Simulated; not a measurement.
Vertical ionisation energy (eV) of eight silicon and germanium compounds: PBE beside PBE0, computed with an electronic-structure code for isolated molecules in the bases named; differences from unrounded values. The eight are the first of their class met in an unordered collection, after screening for sound electronic states; none was chosen by its value. Functionals give these values as differences of separate SCF runs (ΔSCF), EOM-CCSD as a root; each molecule has one DFT geometry for both levels.

```json
[
 {"molecule": "GeCl₂, SMILES [Cl][Ge][Cl] (connectivity only; charge and spin as stated), neutral, multiplicity 1", "basis": "def2-TZVPD", "PBE0": "10.30", "PBE": "(withheld)", "difference": "(withheld)"},
 {"molecule": "CH5FOSi, SMILES F[Si@@H](O)C", "basis": "def2-SVPD", "PBE0": "11.27", "PBE": "(withheld)", "difference": "(withheld)"},
 {"molecule": "Si(H)(PH2)3 (H7P3Si), SMILES P[SiH](P)P", "basis": "def2-SVPD", "PBE0": "9.06", "PBE": "8.73", "difference": "-0.33"},
 {"molecule": "CH3FO2Si2, SMILES O=C1[SiH2][Si@@H](F)O1", "basis": "def2-SVPD", "PBE0": "9.92", "PBE": "9.64", "difference": "-0.27"},
 {"molecule": "Ge(H)2(vinyl)(NH2) (C2H7GeN), SMILES C=[CH][GeH2][NH2]", "basis": "def2-SVPD", "PBE0": "9.22", "PBE": "8.97", "difference": "-0.25"},
 {"molecule": "Si(Cl)3(OH) (Cl3HOSi), SMILES O[Si](Cl)(Cl)Cl", "basis": "def2-SVPD", "PBE0": "11.52", "PBE": "(withheld)", "difference": "(withheld)"},
 {"molecule": "C2H3ClF2Si, SMILES F[SiH](F)/C=C\\Cl", "basis": "def2-SVPD", "PBE0": "10.45", "PBE": "10.28", "difference": "-0.18"},
 {"molecule": "CH5ClFNSi, SMILES C[Si@@](N)(F)Cl", "basis": "def2-SVPD", "PBE0": "10.50", "PBE": "10.13", "difference": "-0.37"}
]
```

Question: Complete the blanks. (An estimate is asked for; the answer gives what the named calculation found.)

Answer: 
- Si(Cl)3(OH) (Cl3HOSi), SMILES O[Si](Cl)(Cl)Cl, PBE: 10.90
- Si(Cl)3(OH) (Cl3HOSi), SMILES O[Si](Cl)(Cl)Cl, difference: -0.62
- GeCl₂, SMILES [Cl][Ge][Cl] (connectivity only; charge and spin as stated), neutral, multiplicity 1, PBE: 10.12
- GeCl₂, SMILES [Cl][Ge][Cl] (connectivity only; charge and spin as stated), neutral, multiplicity 1, difference: -0.18
- CH5FOSi, SMILES F[Si@@H](O)C, PBE: 10.82
- CH5FOSi, SMILES F[Si@@H](O)C, difference: -0.45

PBE lies below PBE0 in 8 and above it in 0 of the eight; the mean signed difference is -0.33 and the largest -0.62 eV.
